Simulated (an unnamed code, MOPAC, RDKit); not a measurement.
Molecule: pyrazole, C3H4N2, net charge 0, singlet state. SMILES: c1cn[nH]c1

Atoms: C1, C2, N3, N4, C5, H6, H7, H8, H9. Bonds: C1-C2, C1-C5, C1-H6, C2-N3, C2-H7, N3-N4, N4-C5, N4-H8, C5-H9.

Bond lengths (Å) and angles (degrees) optimised at MMFF94 with RDKit; AM1 with MOPAC; HF/3-21G with the unnamed code; HF/6-31G* with the unnamed code; B3LYP/LANL2DZ with the unnamed code; MP2/6-31G* with the unnamed code, each started from the B3LYP-D3(BJ)/def2-TZVP structure (unnamed code) of the last column. A row stands for all coordinates that are equal there; 13 of 22 kinds are shown. 6-31G* holds six Cartesian d functions. No wavenumbers were computed at MMFF94, B3LYP/LANL2DZ, MP2/6-31G*, so these may be saddle points.

```json
[
 {"coordinate": "C1-C2", "MMFF94": "1.407", "AM1": "1.447", "HF/3-21G": "1.419", "HF/6-31G*": "1.413", "B3LYP/LANL2DZ": "1.428", "MP2/6-31G*": "1.406", "B3LYP-D3(BJ)/def2-TZVP": "1.410"},
 {"coordinate": "C1-C5", "MMFF94": "1.374", "AM1": "1.402", "HF/3-21G": "1.363", "HF/6-31G*": "1.363", "B3LYP/LANL2DZ": "1.396", "MP2/6-31G*": "1.385", "B3LYP-D3(BJ)/def2-TZVP": "1.377"},
 {"coordinate": "C1-H6", "MMFF94": "1.080", "AM1": "1.083", "HF/3-21G": "1.063", "HF/6-31G*": "1.069", "B3LYP/LANL2DZ": "1.079", "MP2/6-31G*": "1.080", "B3LYP-D3(BJ)/def2-TZVP": "1.076"},
 {"coordinate": "C2-N3", "MMFF94": "1.335", "AM1": "1.359", "HF/3-21G": "1.313", "HF/6-31G*": "1.302", "B3LYP/LANL2DZ": "1.356", "MP2/6-31G*": "1.348", "B3LYP-D3(BJ)/def2-TZVP": "1.327"},
 {"coordinate": "C2-H7", "MMFF94": "1.083", "AM1": "1.090", "HF/3-21G": "1.064", "HF/6-31G*": "1.071", "B3LYP/LANL2DZ": "1.080", "MP2/6-31G*": "1.082", "B3LYP-D3(BJ)/def2-TZVP": "1.078"},
 {"coordinate": "N3-N4", "MMFF94": "1.344", "AM1": "1.333", "HF/3-21G": "1.379", "HF/6-31G*": "1.330", "B3LYP/LANL2DZ": "1.383", "MP2/6-31G*": "1.348", "B3LYP-D3(BJ)/def2-TZVP": "1.344"},
 {"coordinate": "N4-C5", "MMFF94": "1.365", "AM1": "1.398", "HF/3-21G": "1.356", "HF/6-31G*": "1.341", "B3LYP/LANL2DZ": "1.377", "MP2/6-31G*": "1.360", "B3LYP-D3(BJ)/def2-TZVP": "1.354"},
 {"coordinate": "N4-H8", "MMFF94": "1.015", "AM1": "0.992", "HF/3-21G": "0.993", "HF/6-31G*": "0.993", "B3LYP/LANL2DZ": "1.010", "MP2/6-31G*": "1.012", "B3LYP-D3(BJ)/def2-TZVP": "1.005"},
 {"coordinate": "C2-C1-C5", "MMFF94": "104.6", "AM1": "104.6", "HF/3-21G": "105.0", "HF/6-31G*": "103.9", "B3LYP/LANL2DZ": "105.2", "MP2/6-31G*": "104.9", "B3LYP-D3(BJ)/def2-TZVP": "104.6"},
 {"coordinate": "C1-C2-N3", "MMFF94": "112.4", "AM1": "110.1", "HF/3-21G": "111.8", "HF/6-31G*": "111.7", "B3LYP/LANL2DZ": "111.8", "MP2/6-31G*": "112.1", "B3LYP-D3(BJ)/def2-TZVP": "111.7"},
 {"coordinate": "C1-C5-N4", "MMFF94": "106.0", "AM1": "106.2", "HF/3-21G": "107.1", "HF/6-31G*": "106.6", "B3LYP/LANL2DZ": "106.3", "MP2/6-31G*": "105.7", "B3LYP-D3(BJ)/def2-TZVP": "106.2"},
 {"coordinate": "C2-N3-N4", "MMFF94": "103.7", "AM1": "106.6", "HF/3-21G": "104.6", "HF/6-31G*": "104.9", "B3LYP/LANL2DZ": "104.0", "MP2/6-31G*": "103.4", "B3LYP-D3(BJ)/def2-TZVP": "104.4"},
 {"coordinate": "N3-N4-C5", "MMFF94": "113.3", "AM1": "112.4", "HF/3-21G": "111.6", "HF/6-31G*": "112.8", "B3LYP/LANL2DZ": "112.8", "MP2/6-31G*": "113.9", "B3LYP-D3(BJ)/def2-TZVP": "113.1"}
]
```

Mean signed difference of all 9 bond lengths from B3LYP-D3(BJ)/def2-TZVP: MMFF94 0.004 Å, AM1 0.016 Å, HF/3-21G -0.004 Å, HF/6-31G* -0.011 Å, B3LYP/LANL2DZ 0.016 Å, MP2/6-31G* 0.006 Å.
